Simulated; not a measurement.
[OsCp(C5H4OMe)]+ (C₁₁H₁₂OOs⁺). The state is a doublet with charge 1. Geometry r2SCAN-D4/def2-SVP, basis def2-TZVP.

```xyz
25

C    -2.017    1.884   -0.354
C    -2.032    0.985   -1.477
C    -0.770    1.113   -2.139
C     0.045    2.049   -1.424
C    -0.736    2.540   -0.321
C     0.581   -1.590    0.680
C     2.441   -2.458   -0.496
C    -0.816   -1.538    1.041
C    -0.972   -0.433    1.945
C     0.284    0.261    2.033
C     1.242   -0.417    1.197
O     1.050   -2.506   -0.139
Os   -0.451    0.378   -0.013
H    -2.843    2.047    0.341
H    -2.866    0.358   -1.790
H    -0.454    0.536   -3.012
H     1.051    2.370   -1.693
H    -0.416    3.293    0.401
H     2.662   -1.524   -1.037
H     2.612   -3.319   -1.151
H     3.066   -2.540    0.406
H    -1.559   -2.292    0.782
H    -1.889   -0.175    2.476
H     0.496    1.136    2.649
H     2.295   -0.158    1.094
```

```
run  HOMO (eV)  LUMO (eV)
  A     -11.86      -6.55
  B     -10.67      -7.68
  C      -9.59      -8.48
  D      -9.36      -8.74
```

In the def2 sets Os takes a core potential; there is no spin–orbit coupling. Single mean-field runs in def2-TZVP are fitted with def2-universal-jkfit. Another isomer (doublet) lies 0.14 eV lower at PBE0-D4/def2-TZVP; other spin states weren't run for this one.

HOMO and LUMO are taken over both spins.

Task: The runs used CAM-B3LYP, PBE, PBE0, r2SCAN. Estimate which is which.

Result: A CAM-B3LYP (range-separated); B PBE0 (25 % exact exchange); C r2SCAN (0 % exact exchange); D PBE (0 % exact exchange). Exact exchange lowers occupied and raises empty levels; among semilocal functionals meta-GGAs tend to open the gap a little, and such runs are hard to tell apart. The gap grows from 0.62 eV (PBE) to 5.31 eV (CAM-B3LYP).

Cost: 4 timed runs behind this (inputs of 25 atoms) took 8.5 to 15 s of wall time each, on one NVIDIA H100 GPU, with 2 threads of AMD EPYC 7R13. Among them: r2SCAN-D4/def2-TZVP single point, 8.5 s; PBE0-D4/def2-TZVP single point, 10 s. Launch command: `dft run in.yaml --threads 2 --pin off --events-out ev --progress --plain --max-ram 32768MiB --backend cuda --devices 0, --max-vram 18GiB`. This isn't a like-for-like benchmark. The hosts and some GPUs were shared with other jobs. The program was a development build.
